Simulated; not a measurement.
`C[N](C)[Zn][Br]` + HCl → `C[N](C)[Zn][Cl]` + HBr at 298.15 K and 1 bar (ligand exchange at a Zn–Br bond).

Calculated with an electronic-structure code (gas phase, PBE0-D4/def2-TZVP geometries, no zero-point term in ΔE). CBS: MP2 limit from def2 TZ/QZ plus the TZ coupled-cluster correction, frozen cores. This one scheme is used for every species. For Br outer-core shells are correlated without core-valence functions, which leaves a few kJ/mol of doubt a bond. Scalar relativity is left out up to krypton. One conformer a species, not always the lowest.

```tsv
species	CCSD(T)/CBS energy (Eh)	H − E (kJ/mol)	S (J/(mol·K))
`C[N](C)[Zn][Br]`	-4486.16677	238.5	379.2
HCl	-460.38127	26.6	186.8
`C[N](C)[Zn][Cl]`	-2372.62212	238.9	367.4
HBr	-2573.91920	24.6	198.6
```

H − E and S are ideal-gas, rigid-rotor, harmonic terms from PBE0-D4/def2-TZVP, for one conformer and one mirror image of each species. 1 Eh = 2625.50 kJ/mol, R = 8.31446 J/(mol·K).

**Question.** By hand: ΔE, ΔH, ΔS and ΔG.

**Answer.** ΔE = (-2372.62212) + (-2573.91920) − (-4486.16677) − (-460.38127) = 0.00672 Eh = 17.6 kJ/mol. Δ(H − E) = 238.9 + 24.6 − 238.5 − 26.6 = -1.6, so ΔH = 16.0 kJ/mol. ΔS = 367.4 + 198.6 − 379.2 − 186.8 = 0.0 J/(mol·K). ΔG = 16.0 − 298.15 × (0.0)/1000 = 16.0 kJ/mol.

**Question.** By hand: the equilibrium constant, and the temperature at which ΔG would vanish if ΔH and ΔS stayed fixed.

**Answer.** log₁₀ K = −ΔG/(RT ln 10) = -2.8. With ΔH or ΔS at zero there is no such temperature.

The number of gas molecules stays the same, so ΔS is small and ΔH decides. A doubt of 5 kJ/mol in ΔE shifts log₁₀ K by 0.9 here. Other conformers and mirror images would add mixing entropy, several J/(mol·K) or more a flexible species. Modes under 60 cm⁻¹, often nearly free rotors, make the harmonic entropy too high. These are equilibria of isolated gas molecules and say nothing of rates. Largest T1 diagnostic: 0.014 (customary marks: 0.02 for closed shells, 0.045 for open ones).

ΔS is within the doubt of such terms, so its sign, and with it that verdict, could turn.

Wall times of runs on species here (2 to 11 atoms): PBE0-D4/def2-TZVP relaxation (4 runs), 0.65 to 87 s each on 2 to 8 threads, plus one NVIDIA H100 GPU for one of the runs; PBE0-D4/def2-TZVP vibrational analysis (4 runs), 1.5 s to 6.3 min each on 2 to 8 threads, plus one NVIDIA H100 GPU for one of the runs. They ran on AMD EPYC 7R13 or Arm Neoverse V2 (where recorded). Some hosts and some GPUs were shared with other jobs. The program was a development build.
